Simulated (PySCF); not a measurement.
Record of a relaxation.

Compound: C3H9In.
Atom-mapped SMILES: `[CH3:1][CH2:2][CH2:3][InH2:4]` (hydrogens: H5, H6, H7 on C1; H8, H9 on C2; H10, H11 on C3; H12, H13 on In4)

Method: PBE0-D3(BJ)/def2-SVP geometry optimisation, gas phase, def2 core potentials past Kr (PySCF); density fitting, grid level 1; the optimiser is geomeTRIC in internal coordinates, started from a GFN2-xTB structure with every atom displaced at random (about 0.01 Å). The frame can shift and turn from step to step; on so coarse a grid that alone can change the energy by a few meV, and forces under 0.02 eV/Å are noise.

Step 0: E = -8424.4060 eV, largest atomic force 1.822 eV/Å
```
atom  x, y, z in Å  |  force x, y, z in eV/Å
C1     -1.278    0.271   -1.048   -1.310   1.183   0.452
C2     -0.928   -0.313    0.291    0.527   0.232  -0.073
C3      0.435   -0.954    0.246    1.024   0.781   0.929
In4     2.030    0.641   -0.099   -0.613  -0.379   0.263
H5     -0.569    1.059   -1.341    0.166   0.112  -0.060
H6     -2.288    0.761   -1.013    0.566  -0.284  -0.174
H7     -1.295   -0.470   -1.828    0.003  -0.640  -0.637
H8     -0.921    0.487    1.050   -0.195  -0.019   0.082
H9     -1.677   -1.046    0.595   -0.393  -0.240   0.118
H10     0.521   -1.692   -0.540    0.049  -0.512  -0.536
H11     0.662   -1.466    1.206    0.137   0.129  -0.261
H12     3.613    0.390   -0.739    0.138  -0.162  -0.098
H13     1.700    2.315    0.348   -0.098  -0.202  -0.006
```

Step 1: E = -8424.5454 eV, largest atomic force 0.268 eV/Å
```
atom  x, y, z in Å  |  force x, y, z in eV/Å
C1     -1.337    0.337   -1.037    0.080  -0.125  -0.111
C2     -0.923   -0.272    0.292    0.021  -0.050  -0.017
C3      0.476   -0.877    0.267   -0.041  -0.115  -0.238
In4     2.066    0.564   -0.103    0.074  -0.074  -0.017
H5     -0.659    1.162   -1.327   -0.026  -0.016  -0.002
H6     -2.355    0.748   -1.002   -0.066   0.053   0.000
H7     -1.311   -0.414   -1.848    0.012   0.087   0.084
H8     -0.980    0.506    1.071   -0.029   0.022   0.086
H9     -1.664   -1.043    0.580    0.028   0.033  -0.011
H10     0.555   -1.654   -0.521   -0.031   0.083   0.154
H11     0.713   -1.383    1.218    0.025  -0.007   0.038
H12     3.602    0.084   -0.770   -0.020  -0.012   0.006
H13     1.826    2.230    0.306   -0.028   0.121   0.026
```

Step 2: E = -8424.5480 eV, largest atomic force 0.060 eV/Å
```
atom  x, y, z in Å  |  force x, y, z in eV/Å
C1     -1.337    0.337   -1.038   -0.011  -0.015  -0.006
C2     -0.923   -0.275    0.292    0.017   0.019   0.005
C3      0.475   -0.879    0.263   -0.006   0.007  -0.059
In4     2.069    0.567   -0.104   -0.011   0.025   0.017
H5     -0.661    1.163   -1.324   -0.002   0.005   0.001
H6     -2.357    0.750   -1.003    0.011   0.006   0.001
H7     -1.307   -0.409   -1.848    0.003   0.006   0.011
H8     -0.983    0.499    1.078   -0.012  -0.017   0.011
H9     -1.663   -1.046    0.576   -0.004  -0.001  -0.007
H10     0.551   -1.658   -0.516   -0.007  -0.004   0.026
H11     0.714   -1.383    1.216    0.018   0.017   0.010
H12     3.600    0.071   -0.767    0.006  -0.001   0.002
H13     1.828    2.249    0.301   -0.002  -0.047  -0.010
```

Step 3: E = -8424.5486 eV, largest atomic force 0.026 eV/Å
```
atom  x, y, z in Å  |  force x, y, z in eV/Å
C1     -1.337    0.340   -1.037   -0.013   0.015   0.013
C2     -0.923   -0.275    0.292    0.009   0.018   0.007
C3      0.475   -0.879    0.262   -0.007   0.013  -0.007
In4     2.069    0.564   -0.107    0.005   0.011   0.000
H5     -0.661    1.167   -1.321    0.003   0.004   0.001
H6     -2.357    0.753   -1.002    0.012  -0.003   0.001
H7     -1.305   -0.405   -1.849   -0.001  -0.011  -0.009
H8     -0.985    0.495    1.081   -0.002  -0.015  -0.002
H9     -1.662   -1.048    0.574   -0.007  -0.008  -0.007
H10     0.550   -1.661   -0.513   -0.007  -0.024  -0.004
H11     0.717   -1.379    1.217    0.010   0.014   0.003
H12     3.603    0.071   -0.762    0.002  -0.002   0.005
H13     1.822    2.243    0.292   -0.003  -0.011  -0.002
```

Step 4: E = -8424.5492 eV, largest atomic force 0.031 eV/Å
```
atom  x, y, z in Å  |  force x, y, z in eV/Å
C1     -1.336    0.345   -1.035    0.002   0.027   0.014
C2     -0.924   -0.277    0.290   -0.004   0.001   0.005
C3      0.475   -0.880    0.259    0.001   0.010   0.022
In4     2.069    0.561   -0.112    0.003  -0.009  -0.010
H5     -0.662    1.174   -1.314    0.003  -0.003   0.000
H6     -2.356    0.758   -0.999   -0.002  -0.006   0.000
H7     -1.303   -0.396   -1.850   -0.004  -0.011  -0.013
H8     -0.988    0.488    1.085    0.005  -0.003  -0.003
H9     -1.662   -1.052    0.567   -0.002  -0.006  -0.008
H10     0.548   -1.669   -0.508   -0.003  -0.018  -0.014
H11     0.720   -1.370    1.218    0.003   0.006  -0.001
H12     3.610    0.066   -0.751   -0.001  -0.002   0.005
H13     1.814    2.240    0.276   -0.001   0.014   0.003
```

Step 5: E = -8424.5494 eV, largest atomic force under 0.02 eV/Å
```
atom  x, y, z in Å  |  force x, y, z in eV/Å
C1     -1.336    0.349   -1.033    0.006   0.017   0.006
C2     -0.924   -0.279    0.289   -0.009  -0.007   0.003
C3      0.475   -0.881    0.258    0.000   0.001   0.018
In4     2.069    0.559   -0.116    0.003  -0.004  -0.007
H5     -0.662    1.180   -1.307    0.001  -0.003   0.000
H6     -2.356    0.761   -0.996   -0.003  -0.005  -0.001
H7     -1.302   -0.388   -1.852   -0.003  -0.004  -0.006
H8     -0.990    0.482    1.087    0.004   0.002  -0.001
H9     -1.663   -1.056    0.561    0.001  -0.002  -0.005
H10     0.548   -1.675   -0.504    0.000  -0.004  -0.007
H11     0.723   -1.365    1.220   -0.002  -0.001  -0.002
H12     3.614    0.060   -0.742    0.000   0.000   0.002
H13     1.810    2.240    0.262    0.002   0.009   0.000
```

**Question.** Summarise the path.

**Answer.** The energy falls by 0.1434 eV from step 0 to step 5; nine tenths of that is first reached at step 1. It falls at every step. The largest force goes from 1.822 to under 0.02 eV/Å. Among the bonds C3–In4 changes most, from 2.282 to 2.180 Å; the atoms move by 0.112 Å rms after alignment.

The cost below is that of the whole optimisation. On one thread, Intel Xeon 6975P-C (x86_64), shared host, this took 23 s of wall time and 0.48 GiB of memory at its peak.
